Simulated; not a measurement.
Ionisation ladder of hafnium, from Hf to Hf8+. Each ion is in the ground configuration listed by NIST, and IE = E(next ion) - E(this ion). All-electron calculation, Dirac Kohn-Sham, LDA (Slater exchange, Perdew-Wang correlation), spin-unpolarised, spherical densities, finite nucleus; open shells fill j = l - 1/2 first; Fermi nuclear charge, rms radius 5.347 fm. Program: a radial shooting solver on a logarithmic mesh with Libxc functionals.

species,configuration,"IE, Delta-SCF (eV)",-e(HOMO) (eV),HOMO,"IE, NIST (eV)",kind,error (eV)
Hf,[Xe] 4f14 5d2 6s2,6.932,3.008,5d3/2,6.825,exp.,+0.107
Hf+,[Xe] 4f14 5d1 6s2,15.594,11.218,5d3/2,14.61,theory,+0.984
Hf2+,[Xe] 4f14 5d2,22.367,17.213,5d3/2,22.55,theory,-0.183
Hf3+,[Xe] 4f14 5d1,33.542,27.753,5d3/2,33.37,semi-emp.,+0.172
Hf4+,[Xe] 4f14,69.144,57.430,4f7/2,68.37,semi-emp.,+0.774
Hf5+,[Xe] 4f13,99.964,81.222,4f7/2,98,theory,+1.964
Hf6+,[Kr] 4d10 4f13 5s2 5p5,117.11,100.10,4f7/2,118,theory,-0.9
Hf7+,[Kr] 4d10 4f13 5s2 5p4,134.75,119.69,4f7/2,137,theory,-2.3
Hf8+,[Kr] 4d10 4f13 5s2 5p3,152.83,139.95,4f7/2,157,theory,-4.2

Reference values: NIST Atomic Spectra Database (exp. = measured, semi-emp. = semi-empirical, theory = theoretical value adopted there). The ionisation energy per charge of the ion left behind rises most, in proportion, at Hf4+ ([Xe] 4f14), from 8.385 to 13.829 eV. Against the entries that are not theoretical the mean signed error is +1.1 % and the largest +1.6 %. Spin polarisation and multiplet splitting are left out, so open shells lie too high by an amount that depends on their filling.

Beside tabulated values, note that spin-unpolarised runs miss the spin-polarisation part of the exchange energy of open shells.

Cost: 10 timed runs behind this needed 0.19 to 5.1 s of wall time each (median 0.21 s), on one thread (processor not recorded).
